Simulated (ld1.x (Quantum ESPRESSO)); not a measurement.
## Pa (Z = 91): PAW pseudisation with PBE, scalar-relativistic reference atom.

protactinium, PAW, made with ld1.x (Quantum ESPRESSO) 7.5 (PBE, scalar-relativistic). Core [Xe] 4f14 5d10 6s2, reference 5f2 6p6 6d1 7s0 7p0 (charge +2). Waves: 7s (bound, empty): rcut 2.05, rcutus 2.85 bohr; 7s channel at -0.5 Ry: rcut 2.05, rcutus 2.85 bohr; 6p (bound): rcut 2.55, rcutus 3.20 bohr; 7p (bound, empty): rcut 2.55, rcutus 3.20 bohr; 6d (bound): rcut 3.40, rcutus 4.40 bohr; 6d channel at 4.2 Ry: rcut 3.40, rcutus 4.40 bohr; 5f (bound): rcut 1.00, rcutus 1.25 bohr; 5f channel at 1.95 Ry: rcut 1.00, rcutus 1.25 bohr. Local part: all-electron potential smoothed inside 2.80 bohr (lloc = -1). Core correction: Bessel-smoothed model core inside 1.10 bohr. Augmentation charge: BG, radius 0.85 bohr.

All-electron outer shells of the reference configuration (PBE, scalar-relativistic, ld1.x):

| shell | level (eV) | outermost node (bohr) | outermost maximum (bohr) |
| --- | --- | --- | --- |
| 5d | -105.94 | 0.43 | 0.82 |
| 6s | -58.54 | 0.80 | 1.39 |
| 6p | -35.20 | 0.91 | 1.65 |
| 5f | -15.08 | 0.45 | 1.11 |
| 7s | -14.63 | 1.78 | 3.28 |
| 6d | -14.00 | 1.10 | 2.34 |
| 7p | -9.99 | 2.20 | 4.16 |

What the tests gave:

* Ghost test: ghost state, extra bound levels that the all-electron valence spectrum of the same l lacks: d at -12.3 eV (s, p not tested); a true bound ghost makes a file unfit for plane-wave use (spherical-Bessel basis up to 400 Ry, 20 bohr box)
* Configuration tests: test run stopped at test 1 of 7 (negative rho)
* Lowest eigenvalue of the overlap operator: -0.20 (p channel); it is negative, so in a basis up to 400 Ry S is not positive definite and the file is unfit for use

Note: ghost state, extra bound levels that the all-electron valence spectrum of the same l lacks: d at -12.3 eV (s, p not tested). A true bound ghost makes a file unfit for plane-wave use. Its overlap operator is not positive definite in a basis up to 400 Ry (lowest eigenvalue s -0.01, p -0.20), so the file is unfit for use: the generalised eigenproblem breaks down once the basis is large enough, and its test numbers describe a broken file.

Generation and tests took about 1.8 s on one core of a shared server CPU.
